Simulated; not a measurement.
Ideal-gas functions of C$_{3}$H$_{4}$BN (`C#CBN=C`) at 600 K and 1 bar, from a frequency run at PBE0-D4/def2-TZVP.

Molar mass 64.88 g/mol, point group Cs (symmetry number 1), electronic degeneracy 1, moments of inertia 20.853, 199.543, 216.884 u Å². Harmonic wavenumbers (cm⁻¹, unscaled): 126, 161, 257, 316, 532, 591, 685, 732, 855, 872, 987, 1075, 1183, 1255, 1530, 1976, 2187, 2611, 3035, 3108, 3472.

Use S(trans) = R[1.5 ln M + 2.5 ln T − 1.1517]; rotational temperatures θ = 24.2544 K / I; S(rot) = R[ln(√π/σ · √(T³/θAθBθC)) + 1.5]; for each mode x = 1.438777 ν̃/T, S = R[x/(eˣ − 1) − ln(1 − e⁻ˣ)] and H = RT x/(eˣ − 1); 1 cm⁻¹ = 0.0119627 kJ/mol; R = 8.31446 J/(mol·K).

By hand: the entropy, in J/(mol·K).

Translation 175.4. Rotation: θ = 1.1631, 0.1215, 0.1118 K, giving 114.3. Vibration, mode by mode: 18.30, 16.28, 12.47, 10.82, 6.83, 6.08, 5.06, 4.63, 3.66, 3.55, 2.86, 2.42, 1.97, 1.72, 1.01, 0.42, 0.28, 0.12, 0.05, 0.04, 0.02, in all 98.6. Electronic 0.0. Sum 388.3 J/(mol·K).

By hand: H − E and G − E in kJ/mol, counted from the electronic energy.

Zero-point energy ½ × 27546 × 0.0119627 = 164.8; thermal vibration 31.7; translation, rotation and pV give 4 RT = 20.0. H − E = 216.5 kJ/mol, and G − E = 216.5 − 600 × 388.3/1000 = -16.5 kJ/mol.

Vibration gives 25 % of the entropy, 18.3 J/(mol·K) of it from the mode under 150 cm⁻¹: soft modes count most, and the harmonic formula is weakest for them. The sum counts one conformer and one mirror image; others add a mixing term.

Wall times of runs on this molecule (9 atoms): PBE0-D4/def2-TZVP relaxation, 66 s; PBE0-D4/def2-TZVP vibrational analysis, 3.9 min. They ran on 2 threads of Intel Xeon at 2.7 GHz. The hosts were shared, and the program was a development build.
